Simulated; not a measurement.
Two isomers of CH8Ge2O2: A = `[OH][GeH2][CH2][GeH2][OH]`, B = `[CH3][Ge]([OH])([OH])[GeH3]`.

Program: an electronic-structure code. Geometries: PBE0-D4/def2-TZVP. ΔE: electronic, gas phase. CCSD(T)/CBS adds triple-zeta CCSD(T) − MP2 to the extrapolated MP2 energy (def2 sets, frozen cores). DFT in def2-TZVPP. B3LYP here is the variant with VWN-RPA as its local correlation; programs differ in this. For Ge outer-core shells are correlated without core-valence functions, which leaves a few kJ/mol of doubt a bond. Scalar relativity is left out up to krypton. One conformer a species, not always the lowest.

Q: Which isomer does CCSD(T)/CBS put lower? Give the gap. (Best estimate.)

A: the program gave: B, by 42.2 kJ/mol.

Q: Give E(B) − E(A) in kJ/mol with B3LYP, CCSD(T)/def2-TZVPP, B3LYP-D4, HF/def2-TZVPP, PBE-D4, B2PLYP, MP2/def2-TZVPP. (An estimate is asked.)

A: Computed: B3LYP -53.6, CCSD(T)/def2-TZVPP -40.1, B3LYP-D4 -50.0, HF/def2-TZVPP -40.0, PBE-D4 -54.9, B2PLYP -47.0, MP2/def2-TZVPP -37.9. None reverses the order clearly.

Largest T1 diagnostic: 0.012.

The D4 term adds +3.6 kJ/mol with B3LYP and +1.7 kJ/mol with PBE0; it sums over pairs of atoms, weighted by their polarisabilities, and B3LYP, whose exchange is more repulsive, gets the larger term. From PBE to PBE0 (25 % exact exchange), in def2-TZVPP and without D4, E(B) − E(A) moves by +5.6 kJ/mol.

Wall-clock times of runs on species here (13 atoms): B3LYP-D4/def2-TZVPP single point (2 runs), 13 to 14 s each; PBE0-D4/def2-TZVPP single point (2 runs), 13 to 14 s each; CCSD(T)/def2-TZVPP single point (2 runs), 13 to 15 s each; PBE0-D4/def2-TZVP relaxation (2 runs), 92 s to 1.7 min each. They ran on one NVIDIA H100 GPU, with 2 threads of AMD EPYC 7R13. The hosts and some GPUs were shared, and the program was a development build.
